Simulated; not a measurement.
Neutral mendelevium, configuration [Rn] 5f(up 6.75, down 6.25) 7s2 (fractional occupations, a model configuration). Method: scalar-relativistic Kohn-Sham, BLYP, spin-polarised, spherical densities, finite nucleus; Fermi nuclear charge, rms radius 5.89 fm (estimated from 0.836 A^(1/3) + 0.57 fm); computed with a radial shooting solver on a logarithmic mesh with Libxc functionals.

Radial electron density D(r) = 4 pi r^2 rho(r):

r (bohr)   D(r) (e/bohr)    spin D(r)
0.0009413          34.20    -4.82e-07
0.001114           41.51    -5.79e-07
0.001307           49.61    -6.84e-07
0.001533           58.84    -8.00e-07
0.0018             69.19    -9.25e-07
0.002112           80.57  -0.00000106
0.002478           92.75  -0.00000119
0.002908           105.4  -0.00000131
0.003413           117.8  -0.00000141
0.004005           129.5  -0.00000148
0.004738           139.9  -0.00000152
0.00556            147.0  -0.00000153
0.006524           150.7  -0.00000154
0.007656           150.4  -0.00000163
0.008985           146.6  -0.00000195
0.01054            140.3  -0.00000284
0.01237            133.9  -0.00000487
0.01452            130.5  -0.00000904
0.01704            133.3   -0.0000170
0.02016            145.0   -0.0000322
0.02365            163.4   -0.0000559
0.02776            184.3   -0.0000888
0.03257            200.2    -0.000119
0.03823            204.0   -0.0000958
0.04486            193.7     0.000126
0.05264            175.7     0.000904
0.06178            162.8      0.00300
0.0725             166.1      0.00785
0.08576            184.8       0.0183
0.1006             199.6       0.0364
0.1181             192.6       0.0641
0.1386             163.9        0.100
0.1626             135.7        0.136
0.1909             130.6        0.157
0.224              144.4        0.146
0.2628             149.2       0.0976
0.3084             126.8       0.0325
0.3649             87.41     -0.00225
0.4282             61.01       0.0462
0.5025             53.72        0.186
0.5897             53.65        0.371
0.692              48.83        0.520
0.812              38.87        0.572
0.9529             28.91        0.521
1.118              21.41        0.406
1.312              15.67        0.274
1.552              10.53        0.156
1.822              6.518       0.0787
2.138              3.708       0.0348
2.509              2.075       0.0137
2.944              1.257      0.00473
3.455             0.8441      0.00108
4.054             0.5771    -0.000390
4.758             0.3616    -0.000822
5.583             0.1943    -0.000721
6.605            0.08202    -0.000425
7.751            0.02861    -0.000191
9.096           0.007745   -0.0000646
10.67           0.001578   -0.0000162
12.53          0.0002328  -0.00000291

D(r) has 5 maxima, at r = 0.00701, 0.0367, 0.105, 0.251, 0.562 bohr, and minima at 0.0148, 0.0648, 0.182, 0.515 bohr, inside which lie 1.80, 10.66, 30.34, 63.61 electrons.

The run behind this took 0.49 s (wall time) on one thread (processor not recorded).
